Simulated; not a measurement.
The gradient vanishes at this geometry of Sn2Br2 (point group Cs).

```xyz
4

Sn    -0.0994     0.0000    -2.3939
Sn    -0.8566     0.0000     0.1634
Br    -0.9164     0.0000     2.6388
Br     1.8725     0.0000    -0.4082
```
Charge 0, spin multiplicity 1.

Is this stationary point a minimum or a saddle point for PBE0-D3(BJ)/def2-TZVP with def2 ECPs, restricted? Give the evidence from the Hessian.

First-order saddle, 43i cm⁻¹. Vibrational wavenumbers (cm⁻¹): 43i, 53, 74, 150, 199, 278. The lowest imaginary mode moves mainly Sn2, Br3, Sn1. Stepping along it and relaxing lowers the energy by 1.44 eV: the atoms rearrange to a network that is three-dimensional, 5 bonds (2 Br with 2 neighbours, 2 Sn with 3 neighbours), and the point group is then C2v (minimum). The finite-difference Hessian keeps the D3 coordination weights fixed. Spin–orbit coupling is left out, which matters for heavy atoms.
